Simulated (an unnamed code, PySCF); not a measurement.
Molecule: 1-fluorobutane, C₄H₉F, net charge 0, singlet state. SMILES: CCCCF
Structure (B3LYP-D3(BJ)/def2-TZVP (unnamed code) minimum search):
```
C
H 1 1.0944
H 1 1.0961 2 106.55
C 1 1.5115 2 108.74 3 -115.71
H 4 1.0921 1 111.64 2 59.42
H 4 1.0935 5 109.17 1 -123.81
F 4 1.4014 5 107.03 6 -115.40
C 1 1.5271 2 110.04 3 119.12
H 8 1.0923 1 108.99 2 65.26
H 8 1.0951 9 106.38 1 -117.47
C 8 1.5255 9 109.83 10 -118.63
H 11 1.0912 8 111.36 9 58.40
H 11 1.0926 12 107.71 8 121.97
H 11 1.0929 12 107.75 13 115.79
```

PBE beside other levels, property by property. Valence correlation only, unless marked. Open shells are spin-unrestricted. Spin-orbit coupling is left out. No relativistic terms. CBS(X,Y): correlation extrapolated as X^-3; Hartree-Fock from the larger set. The bracket is a focal-point correction in the basis named. Rows marked 298 K are enthalpies with B3LYP-D3(BJ) harmonic zero-point and thermal terms. Atomisation energies are electronic, to ground-state atoms; the column to compare with has the core term from cc-pwCVTZ added, other frozen-core levels have none. Frequencies are from the unnamed code or PySCF. The coupled-cluster column (unnamed code) is a level with limits of its own: (a) RI-MP2/CBS(cc-pVTZ,cc-pVQZ)+[CCSD(T)-MP2]/cc-pVTZ; (b) CCSD(T)/CBS(cc-pVTZ,cc-pVQZ).

```
property                                                                     PBE/def2-TZVPD (unnamed code)  r2SCAN/def2-TZVPD (unnamed code)  PBE0/def2-TZVPD (unnamed code)  B2PLYP-D3(BJ)/def2-TZVPD (unnamed code + dftd3)  coupled cluster
---------------------------------------------------------------------------  -----------------------  --------------------------  ------------------------  -----------------------------------------  ---------------
C-C bond dissociation enthalpy, 298 K, to [CH2]CC + [CH2]F (kcal/mol)                           87.4                        83.0                      87.4                                       88.9         93.3 (a)
atomisation energy (kcal/mol)                                                                 1327.0                      1308.5                    1310.8                                     1296.8       1312.5 (b)
C-C bond dissociation enthalpy, 298 K, to [CH3] (CH3) + [CH2]CCF (kcal/mol)                     86.9                        80.4                      86.0                                       86.7         90.1 (a)
C-H bond dissociation enthalpy, 298 K, to CCC[CH]F + H atom (kcal/mol)                          93.6                        93.1                      94.3                                       96.7        100.4 (a)
```

As the rows show:
- C-C bond dissociation enthalpy, 298 K, to [CH2]CC + [CH2]F: PBE lies 5.9 kcal/mol below coupled cluster.
- atomisation energy: PBE lies 14.5 kcal/mol above coupled cluster.
- C-C bond dissociation enthalpy, 298 K, to [CH3] (CH3) + [CH2]CCF: PBE lies 3.2 kcal/mol below coupled cluster.
- C-H bond dissociation enthalpy, 298 K, to CCC[CH]F + H atom: PBE lies 6.8 kcal/mol below coupled cluster.
